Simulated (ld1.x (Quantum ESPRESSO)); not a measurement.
**u(r) = r·R(r): atom against pseudo-atom (thorium (Th))**

Columns: radius, all-electron u(r) and pseudo u(r) of the 7s shell (level -7.07 eV) of thorium in the configuration [Xe] 4f14 5d10 5f0 6s2 6p6 6d2 7s1.5 7p0; LDA (PZ), scalar-relativistic, ultrasoft scheme, ld1.x (Quantum ESPRESSO) 7.5.

```csv
r (bohr),all-electron,pseudo
0.135,0.0755,-0.1323
0.270,-0.1335,-0.2551
0.405,0.0626,-0.3598
0.540,0.1942,-0.4396
0.675,0.1310,-0.4904
0.810,-0.0242,-0.5102
0.945,-0.1730,-0.4999
1.080,-0.2689,-0.4625
1.215,-0.3024,-0.4024
1.350,-0.2821,-0.3248
1.485,-0.2226,-0.2351
1.620,-0.1386,-0.1384
1.755,-0.0421,-0.0389
1.890,0.0576,0.0598
2.025,0.1541,0.1548
2.160,0.2433,0.2433
2.295,0.3228,0.3228
2.430,0.3916,0.3916
2.565,0.4491,0.4491
2.700,0.4960,0.4960
2.835,0.5327,0.5327
2.970,0.5601,0.5601
3.105,0.5792,0.5792
3.240,0.5910,0.5910
3.375,0.5962,0.5962
3.510,0.5959,0.5959
```

How many radial nodes do the two functions have?

The all-electron 7s function has n − l − 1 = 6 (the table is too coarse to show those close to the nucleus); the pseudo-wave has 1, since 1 lower shell of the same l stays in the valence.

At about which radius was the pseudo-wave matched?

2.25 bohr, where the columns begin to agree (steps of 0.14 bohr).

Is the pseudo-wave norm-conserving?

No, it belongs to an ultrasoft set: the norm inside the radius is not constrained, and the difference is carried by the augmentation charge.

The calculation behind this needed 2.3 s of wall time on one thread (processor not recorded).
